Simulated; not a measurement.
The numbers below are computed, except where a source is named.
Task: Mc I, 115 electrons, occupied as [Rn] 5f14 6d10 7s2 7p3 (a chosen configuration; the ground configuration is not known). Code: a radial shooting solver on a logarithmic mesh with Libxc functionals. Model: non-relativistic Kohn-Sham, exchange-only PBE, spin-polarised, spherical densities, point nucleus; open shells are filled with parallel spins first (spin-orbit coupling, left out, can overturn this in heavy ions); relativity is left out, which matters for an element this heavy. Some entries of the table are withheld. Estimate them.

orbital,occ.,eigenvalue (eV),<r> (bohr)
1s up,1,-159669.5,0.01313
1s down,1,-159669.4,0.01313
2s up,1,-28991.85,0.05451
2s down,1,-28991.84,0.05451
2p up,3,-28252.56,0.04585
2p down,3,-28252.55,0.04585
3s up,1,-7891.557,0.1335
3s down,1,-7891.549,0.1335
3p up,3,-7511.791,0.1259
3p down,3,-7511.780,0.1259
3d up,5,-6801.534,0.1082
3d down,5,-6801.525,0.1082
4s up,1,-2268.829,0.2743
4s down,1,-2268.814,0.2743
4p up,3,-2080.063,0.2710
4p down,3,-2080.047,0.2710
4d up,5,-1724.746,0.2616
4d down,5,-1724.730,0.2616
4f up,7,-1223.149,0.2398
4f down,7,-1223.135,0.2398
5s up,1,-577.1853,0.5317
5s down,1,-577.1565,0.5316
5p up,3,-493.1568,0.5426
5p down,3,-493.1262,0.5426
5d up,5,-339.6319,0.5681
5d down,5,-339.5968,0.5680
5f up,7,-140.4673,0.6308
5f down,7,-140.4208,0.6308
6s up,1,-103.7258,1.087
6s down,1,-103.6375,1.086
6p up,3,-74.4265,(1)
6p down,3,-74.3244,(2)
6d up,5,-27.1193,1.429
6d down,5,-26.8382,1.416
7s up,1,-10.0037,2.758
7s down,1,-8.1172,2.729
7p up,3,-4.5088,3.423
7p down,0,-2.5361,3.582

Result: 
(1) 6p up <r> (bohr): 1.166
(2) 6p down <r> (bohr): 1.164

The run behind this took 0.56 s of wall time on one thread (processor not recorded).
